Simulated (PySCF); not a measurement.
Cartesian coordinates in Å; atom numbers follow the order of the lines, from 1:
```xyz
19

O    -1.5372    1.4950   -1.4569
C    -1.7668    1.3273   -0.2471
O    -2.7723    1.5583    0.4415
C    -0.6512    0.6046    0.5720
C    -0.9951   -0.8639    0.7441
C    -0.6671   -1.4182   -0.6466
C     0.4821   -0.5296   -1.1422
O     0.6119    0.5173   -0.1619
Al    2.3065    0.8181    0.6895
H    -0.4377    1.1446    1.5043
H    -0.3595   -1.3307    1.5149
H    -2.0507   -0.9745    1.0241
H    -1.5327   -1.2961   -1.3117
H    -0.3860   -2.4821   -0.6242
H     0.2453   -0.0510   -2.0992
H     1.4508   -1.0506   -1.1902
H     3.3259    0.8068   -0.5648
H     2.4675   -0.4801    1.6531
H     2.1297    2.2162    1.4678
```

Total charge -1.

Geometry: PBE0-D3(BJ)/def2-SVP; GIAO shifts from PySCF, gas phase, non-relativistic, averaged over equivalent atoms.

At WP04/pcSseg-1 (210 basis functions, 75 s wall time on 1 thread of an Arm Neoverse N1, shared host):
```
      atoms  δ (ppm)
         O1    340.7
         O3    318.6
         O8     66.1
         C2    169.8
         C4     89.5
         C7     72.9
         C5     34.4
         C6     29.2
        Al9     42.8
        H15     5.12
        H10     4.20
        H16     3.53
H17/H18/H19     2.93
        H13     2.09
        H12     1.98
        H11     1.62
        H14     1.17
```

References, each an isolated molecule treated in the same way: $^{17}$O (σref 317.54) against H2O; $^{13}$C (σref 172.44), $^{1}$H (σref 31.56) vs TMS; $^{27}$Al (σref 483.51) against AlH4-.

Q: What do these become at PBE0/pcSseg-1?

A: 
```
      atoms  δ at PBE0/pcSseg-1  change
         O1               354.5   +13.8
         O3               327.8    +9.2
         O8                66.0    -0.1
         C2               169.6    -0.2
         C4                86.3    -3.2
         C7                69.9    -3.0
         C5                32.0    -2.4
         C6                26.3    -2.9
        Al9                62.0   +19.2
        H15                5.24   +0.12
        H10                4.24   +0.04
        H16                3.60   +0.07
H17/H18/H19                4.00   +1.07
        H13                2.14   +0.05
        H12                2.00   +0.02
        H11                1.65   +0.03
        H14                1.23   +0.06
```

Shifts are taken against calculated references (same method and geometry level): H2O for $^{17}$O (σref 334.56); $^{13}$C (σref 184.41) and $^{1}$H (σref 31.27) against TMS; AlH4- for $^{27}$Al (σref 489.28).

The largest change is at Al9 (aluminium bonded to O, 3 H). Cost: 210 basis functions, 84 s wall time on 1 thread of an Arm Neoverse N1, shared host. The order of the carbon signals is the same at both levels.

Unscaled 17O shifts of doubly bonded oxygen tend to come out too high, by tens of ppm or more. Experimental scales use liquid or dissolved standards, which lie at an offset from isolated H2O (liquid H2O: subtract about 36 ppm).
